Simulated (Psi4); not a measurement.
aluminum atom (Al), doublet.

Here is a job for Psi4.
```
memory 2 GB

molecule {
0 2
Al    0.00000000    0.00000000    0.00000000
}

set {
  basis pcseg-1
  reference uks
}

energy('pbe')
print_variables()
```

Question: What does this run give for the <S^2>, dipole moment, total energy, number of basis functions?

Answer: 
The <S^2> comes out as 0.751, the dipole moment comes out as 0.00 D and the total energy is -242.214396 Ha. The number of basis functions comes out as 18.

These values belong to the state on which the SCF converged, which isn't shown to be the lowest.
